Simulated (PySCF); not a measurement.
CH₃BCl₂ (SMILES CB(Cl)Cl), singlet, geometry from GFN2-xTB; HF/6-31G*, IEF-PCM(water) (PySCF).

This input is right and runs as meant.

Input for PySCF:
```python
from pyscf import gto, scf, solvent

mol = gto.Mole()
mol.atom = '''
    B    -0.20108501    0.16361280   -0.16112342
    Cl    1.41904673   -0.06628085   -0.69366466
    Cl   -0.67274080   -0.55528024    1.32610956
    C    -1.21620893    1.01107967   -1.02709883
    H    -2.19280592    1.10677641   -0.56127869
    H    -1.35866108    0.56186831   -2.00919821
    H    -0.83305510    2.01335184   -1.21287611
'''
mol.basis = '6-31g*'
mol.verbose = 3
mol.build()

mf = scf.RHF(mol)
mf = mf.PCM()
mf.with_solvent.method = 'IEF-PCM'
mf.with_solvent.eps = 78.3553
mf.kernel()
```

It converges to -983.35657 Eh.

Edit:
```diff
 mf = scf.RHF(mol)
-mf = mf.PCM()
-mf.with_solvent.method = 'IEF-PCM'
-mf.with_solvent.eps = 78.3553
+mf.PCM()
 mf.kernel()
```

Q: What happens when this is run?

A: mf.PCM() returns a new object, which wasn't kept. The run ends without an error, but with the wrong result: -983.35371 Eh against -983.35657 Eh for the correct input (1.79 kcal/mol).

Edit:
```diff
 mf.with_solvent.method = 'IEF-PCM'
-mf.with_solvent.eps = 78.3553
+mf.with_solvent.eps = 'water'
 mf.kernel()
```

Q: What happens when this is run?

A: Eps was given the solvent's name. The run stops with an error: `TypeError: unsupported operand type(s) for -: 'str' and 'float'`.
